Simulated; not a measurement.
Input (B2PLYP/def2-TZVPD):

Input:
```yaml
crystal:
  periodic: [false, false, false]
  atoms:
    - {symbol: C, position_ang: [1.07587576, -0.40111956, -0.01394743]}
    - {symbol: N, position_ang: [-0.12323406, 0.39743201, 0.15570559]}
    - {symbol: C, position_ang: [-1.27255696, 0.10626332, -0.14493224]}
    - {symbol: H, position_ang: [1.78042377, 0.15176806, -0.63619520]}
    - {symbol: H, position_ang: [1.53992040, -0.54887034, 0.96180725]}
    - {symbol: H, position_ang: [0.86391878, -1.37062762, -0.47092479]}
    - {symbol: H, position_ang: [-2.14153733, 0.75484330, 0.00865159]}
basis:
  gaussian:
    orbitals: def2-TZVPD
hamiltonian:
  xc: {name: B2PLYP}
magnetization: {spin_polarized: true, initial_magnetization: 1}
correlation: {electrons: outside_noble_gas}
```

Output:

```
Functional definition: B2PLYP
integrals: 0.15 GiB planned
1010 factors; integrals over basis functions are off by at most 1.1e-3 eV
mean field: 0.68 GiB planned
mean field evaluation 1: about -3617.1401 eV, gradient 2.6e1 eV
mean field evaluation 2: about -3617.1747 eV, gradient 2.6e1 eV
mean field evaluation 4: about -3620.0473 eV, gradient 7.3e0 eV
mean field evaluation 8: about -3620.2632 eV, gradient 2.0e-1 eV
mean field evaluation 16: about -3620.2657 eV, gradient 6.9e-3 eV
mean field -3620.26568357 eV, -133.0423099671 hartree, gradient 3.4e-6 eV, S^2 0.758019; 0 other end points of the search recorded, 0 dependent functions left out
3 core orbitals not correlated
reference -3620.26583512 eV, -133.0423155365 hartree; 9, 8 occupied and 135, 136 virtual orbitals, 1010 factors
second order -17.01778375 eV of doubles, -0.00000000 eV of singles
Total energy: -3624.86063674 eV, -133.2111713813 hartree
```

It need not be the lowest isomer of its formula.
